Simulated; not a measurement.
All-electron atom: Rh I in [Kr] 4d7 5s1 5d1 (not the ground configuration).

Calculated with a radial shooting solver on a logarithmic mesh with Libxc functionals: Dirac Kohn-Sham, LDA (Slater exchange, Perdew-Wang correlation), spin-unpolarised, spherical densities, point nucleus; open shells are shared between the two j in proportion to 2j + 1.

Energy parts (eV):
| part | energy |
|---|---|
| total | -130071.901 |
| kinetic | 135570.933 |
| electron-nucleus | -314663.116 |
| Hartree | 52660.406 |
| exchange-correlation | -3640.124 |

Orbitals (lengths in bohr, moments of r in powers of bohr; r(90%) holds 90 % of the orbital's charge):
orbital	occ.	eigenvalue (eV)	r(90%)	<1/r>
1s1/2	2	-23005.21	0.0586	47.01
2s1/2	2	-3342.813	0.219	10.78
2p1/2	2	-3097.636	0.197	10.76
2p3/2	4	-2953.250	0.204	10.17
3s1/2	2	-604.0400	0.577	3.737
3p1/2	2	-507.9943	0.579	3.644
3p3/2	4	-483.1425	0.595	3.499
3d3/2	4	-312.4332	0.586	3.329
3d5/2	6	-307.5263	0.591	3.292
4s1/2	2	-91.0062	1.42	1.417
4p1/2	2	-61.6215	1.56	1.296
4p3/2	4	-57.6202	1.61	1.250
4d3/2	2.8	-13.9650	2.35	0.9173
4d5/2	4.2	-13.5282	2.38	0.9051
5s1/2	1	-9.3467	4.24	0.4486
5p1/2	0	-4.5843	5.66	0.3446
5p3/2	0	-4.3250	5.86	0.3323
6s1/2	0	-1.6234	12.3	0.1468
5d3/2	0.4	-0.7261	14.7	0.1263
5d5/2	0.6	-0.7212	14.8	0.1256

The highest occupied level is 5d5/2 at -0.721 eV. The configuration is held as typed, so some empty levels lie below it. Summed over all electrons, <r^2> = 150.5 bohr^2, which gives a Langevin (diamagnetic) susceptibility term of -119 x 10^-6 cm^3/mol.

Run on one thread of a shared host, so times are rough (Intel(R) Xeon(R) Platinum 8375C CPU @ 2.90GHz): 0.16 s of CPU time, 0.16 s wall, 13 iterations on 2728 mesh points.
